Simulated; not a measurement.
C4H5O3 (SMILES [CH2]C1COC(=O)O1), doublet, geometry from GFN2-xTB. Base run: R2SCAN/3-21G run with an electronic-structure code.

The program was given this input:
Input:
```yaml
crystal:
  periodic: [false, false, false]
  atoms:
    - {symbol: C, position_ang: [-2.15067560, 0.74350382, 0.15158791]}
    - {symbol: C, position_ang: [-1.05986199, 0.08425735, -0.57504673]}
    - {symbol: C, position_ang: [-0.61103755, -1.28156411, 0.06243273]}
    - {symbol: O, position_ang: [0.71985863, -1.05379853, 0.45559543]}
    - {symbol: C, position_ang: [1.12041832, 0.18444962, 0.10502653]}
    - {symbol: O, position_ang: [2.20097324, 0.62109308, 0.31602604]}
    - {symbol: O, position_ang: [0.13788609, 0.85047907, -0.51530029]}
    - {symbol: H, position_ang: [-1.92380132, 1.40052163, 0.96689958]}
    - {symbol: H, position_ang: [-3.16763097, 0.57378294, -0.13574301]}
    - {symbol: H, position_ang: [-1.31982611, -0.06193467, -1.63134197]}
    - {symbol: H, position_ang: [-1.20932328, -1.53438179, 0.94204435]}
    - {symbol: H, position_ang: [-0.64222117, -2.10405719, -0.65643091]}
basis:
  gaussian:
    orbitals: 3-21G.json
hamiltonian:
  xc: r2scan
magnetization: {spin_polarized: true, initial_magnetization: 1}
```
The basis file holds 3-21G in the JSON format of the Basis Set Exchange.

The base run was repeated with changes; each row names its change, and settings that it needs were set with it.

```tsv
change	ΔE vs base (eV)	<S^2>
base	0.00	0.755
charge = 1; multiplicity = 1	9.15	0.000
charge = 2; multiplicity = 2	25.03	0.758
charge = 0; multiplicity = 4; reference = restricted open-shell	6.79	3.750
reference = restricted open-shell	0.04	0.750
charge = 1; multiplicity = 3	10.48	2.009
charge = 1; multiplicity = 3; reference = restricted open-shell	10.56	2.000
charge = -1; multiplicity = 1	0.45	0.000
charge = 0; multiplicity = 6	14.46	8.761
charge = 0; multiplicity = 6; reference = restricted open-shell	14.60	8.750
charge = 2; multiplicity = 2; reference = restricted open-shell	25.08	0.750
charge = 0; multiplicity = 4	6.69	3.759
```

All states are at the same geometry, so the differences are vertical. Another spin state of an ion may lie lower. Anions depend strongly on diffuse functions, and one that lies above the neutral species isn't bound at this level. A row whose <S^2> is well above S(S+1) is a mixture of spin states.
